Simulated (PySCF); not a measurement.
## A survey of ¹⁹F NMR shifts

PySCF calculation with GFN2-xTB geometry and σ from GIAO-PBE0/pcSseg-1; one averaged value for each set of equivalent atoms, no solvent model, a single conformation, non-relativistic.

Shieldings were converted by a linear fit to measured shifts: ¹⁹F (scatter 6.0 ppm rms, 7.0 ppm with the 5 outliers that the fit left out vs CFCl3, solution or neat liquid, with a term for F on sp3 carbon). Occasional misses reach two or three times the rms, and more in compound classes unlike the fitted ones.

Give the ¹⁹F shifts of `F[C@H]1C=CC1`, `[H]/N=C\C#CC(F)=C(F)F`, `N#CCC1(F)C(F)=C1F`, `C#C[C@H](C)F`, `FC1=CCC1`.

Answers


```csv
compound,environment,δ (ppm)
F[C@H]1C=CC1,fluorine on an sp3 carbon,-172.7
[H]/[N:1]=[CH:2]\[C:3]#[C:4][C:5]([F:6])=[C:7]([F:8])[F:9],F8: vinylic fluorine,-76.6
[H]/[N:1]=[CH:2]\[C:3]#[C:4][C:5]([F:6])=[C:7]([F:8])[F:9],F9: vinylic fluorine,-102.1
[H]/[N:1]=[CH:2]\[C:3]#[C:4][C:5]([F:6])=[C:7]([F:8])[F:9],F6: vinylic fluorine,-178.5
[N:1]#[C:2][CH2:3][C:4]1([F:5])[C:6]([F:7])=[C:8]1[F:9],F5: fluorine on an sp3 carbon,-98.4
[N:1]#[C:2][CH2:3][C:4]1([F:5])[C:6]([F:7])=[C:8]1[F:9],F7/9: vinylic fluorine (×2),-145.5
C#C[C@H](C)F,fluorine on an sp3 carbon,-176.0
FC1=CCC1,vinylic fluorine,-80.8
```

Time and hardware: 5 timed runs behind this (PBE0/pcSseg-1 NMR shielding; inputs of 10 to 11 atoms) took 16 to 19 s of wall time each (median 16 s), on one thread of Arm Neoverse N1 or Arm Neoverse V1. The hosts were shared, so the times are rough.
